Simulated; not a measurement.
Ag III, 45 electrons, occupied as [Ar] 3d10 4s2 4p5 4d9 5d1 (not the ground configuration). Method: scalar-relativistic Kohn-Sham, AM05, spin-unpolarised, spherical densities, finite nucleus; Fermi nuclear charge, rms radius 4.5454 fm; computed with a radial shooting solver on a logarithmic mesh with Libxc functionals.

Normalised radial functions P(r) = r R(r), r in bohr:

r	3s	4d	5d
0.002637	0.2450	0.0000	0.0000
0.00307	0.2765	0.0000	0.0000
0.003545	0.3089	0.0001	0.0000
0.004128	0.3458	0.0001	0.0000
0.004805	0.3850	0.0001	0.0000
0.005594	0.4260	0.0002	0.0001
0.006512	0.4677	0.0003	0.0001
0.007521	0.5069	0.0004	0.0001
0.008755	0.5459	0.0007	0.0002
0.01019	0.5802	0.0010	0.0003
0.01187	0.6065	0.0015	0.0004
0.0137	0.6205	0.0023	0.0006
0.01595	0.6193	0.0035	0.0009
0.01857	0.5965	0.0052	0.0014
0.02162	0.5464	0.0078	0.0021
0.02517	0.4638	0.0115	0.0031
0.02907	0.3515	0.0167	0.0045
0.03384	0.1950	0.0244	0.0066
0.0394	0.0009	0.0352	0.0096
0.04586	-0.2237	0.0503	0.0137
0.05339	-0.4648	0.0709	0.0193
0.06166	-0.6881	0.0967	0.0264
0.07178	-0.8894	0.1317	0.0359
0.08357	-1.0190	0.1756	0.0478
0.09729	-1.0389	0.2285	0.0622
0.1133	-0.9169	0.2889	0.0786
0.1308	-0.6558	0.3501	0.0951
0.1523	-0.2357	0.4129	0.1120
0.1773	0.2920	0.4651	0.1259
0.2064	0.8548	0.4953	0.1335
0.2402	1.3603	0.4905	0.1313
0.2775	1.7042	0.4429	0.1172
0.323	1.8639	0.3392	0.0876
0.376	1.7988	0.1793	0.0424
0.4378	1.5457	-0.0289	-0.0156
0.5096	1.1826	-0.2672	-0.0809
0.5886	0.8208	-0.4967	-0.1417
0.6852	0.4923	-0.7129	-0.1953
0.7977	0.2561	-0.8732	-0.2279
0.9286	0.1138	-0.9573	-0.2316
1.081	0.0424	-0.9597	-0.2027
1.248	0.0139	-0.8948	-0.1454
1.453	0.0034	-0.7738	-0.0573
1.692	0.0007	-0.6222	0.0523
1.97	0.0001	-0.4639	0.1739
2.275	0.0000	-0.3257	0.2895
2.648	0.0000	-0.2054	0.3999
3.083	0.0000	-0.1172	0.4858
3.589	0.0000	-0.0599	0.5367
4.178	0.0000	-0.0270	0.5385
4.826	0.0000	-0.0110	0.4870
5.618	0.0000	-0.0035	0.3889
6.54	0.0000	-0.0009	0.2726
7.613	0.0000	-0.0002	0.1656
8.863	0.0000	0.0000	0.0856
10.24	0.0000	0.0000	0.0388
11.92	0.0000	0.0000	0.0137
13.87	0.0000	0.0000	0.0038

3s: eigenvalue -717.50 eV, 2 radial nodes at r = 0.0394, 0.163 bohr, <r> = 0.369 bohr, 90 % of the charge inside 0.543 bohr. 4d: eigenvalue -37.816 eV, 1 radial node at r = 0.429 bohr, <r> = 1.24 bohr, 90 % of the charge inside 1.92 bohr. 5d: eigenvalue -9.599 eV, 2 radial nodes at r = 0.421, 1.58 bohr, <r> = 4.32 bohr, 90 % of the charge inside 6.26 bohr.

Cost: the run behind this took 0.12 s of wall time on one thread (processor not recorded).
